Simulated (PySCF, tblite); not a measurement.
C4H11BrGeO2.
Cartesian coordinates in Å at the GFN2-xTB level; atoms count from 1:
```
atom  x, y, z in Å
C1    -2.221   -1.805    0.134
C2    -1.862   -0.350    0.376
Ge3    0.055    0.062   -0.069
Br4    0.485   -0.066   -2.347
O5     0.706    1.637    0.438
C6     0.593    2.891   -0.205
O7     1.037   -1.123    0.767
C8     2.450   -1.143    0.869
H9    -1.574   -2.458    0.715
H10   -2.114   -2.064   -0.918
H11   -3.254   -1.985    0.428
H12   -1.994   -0.085    1.424
H13   -2.492    0.309   -0.223
H14    0.748    2.809   -1.284
H15   -0.385    3.339   -0.016
H16    1.369    3.529    0.218
H17    2.830   -0.198    1.260
H18    2.700   -1.950    1.558
H19    2.912   -1.341   -0.102
```

Jobs on this species (19 atoms, 118 electrons) with PySCF (density fitting) and tblite. Hardware of each: one thread of an Arm Neoverse N1, on a shared host. Times come from a shared host and carry two figures at best.

```json
{"level and settings": "GFN2-xTB", "work": "Hessian by finite differences", "basis functions": "–", "SCF cycles": "–", "wall time": "–"}
{"level and settings": "GFN2-xTB", "work": "L-BFGS relaxation", "basis functions": "–", "SCF cycles": "–", "wall time": "–"}
{"level and settings": "PBE0/pcSseg-1", "work": "shieldings, charges and field gradients", "basis functions": "239", "SCF cycles": "12", "wall time": "1.9 min"}
```

Problem. Fill in the missing figures.

Solution. 
